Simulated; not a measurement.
Family: H-ended C [110] rods of face-fused adamantane cages. All species are isolated molecules in the gas phase. Each species was relaxed from one start; no search for lower structures was made at this level. Strings in code marks are SMILES. All members: neutral, multiplicity 1. Level: PBE0-D3(BJ)/def2-SVP // PBE-D3(BJ)/def2-SVP, beside PBE-D3(BJ)/def2-SVP at the same geometries.  The removal energy is E(N − 1 electrons) − E(N electrons) at the parent's geometry.

```tsv
species	vertical ionisation energy (Delta-SCF), PBE (eV)	vertical ionisation energy (Delta-SCF), PBE0-D3(BJ) (eV)
C54H60 rod of 12 cages	6.70	7.43
C46H52 rod of 10 cages	6.86	7.55
C38H44 rod of 8 cages	7.06	7.72
C30H36 rod of 6 cages `C1C2CC3C4CC56CC78CC9CC%10C%11CC%12%13CC(C2)(C(C14)C5C%12C%107)C3C6C%13C8C%11C9`	7.34	7.97
C22H28 rod of 4 cages `C1C2CC3C4CC56CC7CC8C9CC(C2)(C(C14)C85)C3C6C9C7`	7.76	8.35
C18H24 rod of 3 cages `C1C2C3CC4CC2C2C5CC6CC(C15)C3C2(C4)C6`	8.05	8.62
C14H20 rod of 2 cages `C1C2CC3C4CC5CC(C14)C(C2)C3C5`	8.44	8.99
C10H16 rod of 1 cage `C1C2CC3CC1CC(C2)C3`	8.95	withheld
```

**Question.** Fit y = a + b·x, y being the vertical ionisation energy (Delta-SCF) at the first level, to the 7 complete rows by least squares, with x = the PBE value in eV. Give a, b and the rms residual, and predict the withheld value.

**Answer.** Means of the 7 rows: x̄ = 7.4586, ȳ = 8.09 eV. Σ(x − x̄)² = 2.5105 and Σ(x − x̄)(y − ȳ) = 2.2607, so b = 0.900 and a = ȳ − b·x̄ = 1.377 eV. The rms residual is 0.013 eV. At x = 8.95 the line gives 9.43 eV, outside the range of the fitted rows. The run for C10H16 rod of 1 cage `C1C2CC3CC1CC(C2)C3` gave 9.49 eV, so the line is off by 0.06 eV, more than twice the rms residual.

Codes: unnamed code.
